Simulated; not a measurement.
Initial-state core-level shifts of neutral berkelium when its valence configuration changes from [Rn] 5f9 7s2. Calculated with a radial shooting solver on a logarithmic mesh with Libxc functionals: scalar-relativistic Kohn-Sham, PBE, spin-polarised, spherical densities, finite nucleus; open shells are filled with parallel spins first (spin-orbit coupling, left out, can overturn this in heavy ions); Fermi nuclear charge, rms radius 5.82 fm (estimated from 0.836 A^(1/3) + 0.57 fm). Shifts are changes of the shell-averaged eigenvalues in eV (positive: less bound); the change of the density at the nucleus, which sets a Mossbauer isomer shift, is in e/bohr^3, on a base of 1.055e+07.

valence,2s,3p,5d,6p,density at nucleus
5f8 7s2 7p1,-7.578,-7.833,-7.465,-5.270,+243
5f7 7s2 7p2,-15.867,-16.451,-15.452,-10.459,+521
5f9 7s1 7p1,-1.495,-1.488,-1.497,-1.501,-172
5f8 6d1 7s2,-4.858,-5.147,-4.730,-2.571,+171
5f9 6d0.5 7s1.5,+0.257,+0.246,+0.274,+0.313,-97
5f9 7p2,-3.008,-2.985,-3.018,-3.068,-393
5f8.5 6d0.5 7s2,-2.407,-2.541,-2.360,-1.341,+84

Run times: 8 timed runs behind this needed 0.44 to 0.48 s of wall time each (median 0.46 s), on one thread (processor not recorded).
